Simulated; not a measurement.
Question: Coulomb parameter of the 5f shell of the americium ion Am3+ in the model configuration [Rn] 5f4.5 6d1.5, as a second difference U = [E(n + 1) + E(n - 1) - 2 E(n)] / (1)^2 with all orbitals relaxed. "Bare": the charge of the atom changes with n. "Screened": the 6d shell takes up the change at fixed total charge, which measures U(5f,5f) + U(6d,6d) - 2 U(5f,6d). Calculated with a radial shooting solver on a logarithmic mesh with Libxc functionals: scalar-relativistic Kohn-Sham, r2SCAN, spin-unpolarised, spherical densities, finite nucleus; meta-GGA in the generalised Kohn-Sham scheme; Fermi nuclear charge, rms radius 5.9048 fm. Estimate both.

Answer: U(bare) = 14.869 eV, U(screened by 6d) = 2.637 eV, against the Slater integral F0(5f,5f) = 20.923 eV with frozen orbitals.

Run times: 5 timed runs behind this needed 0.15 to 0.16 s of wall time each (median 0.16 s), on one thread (processor not recorded).
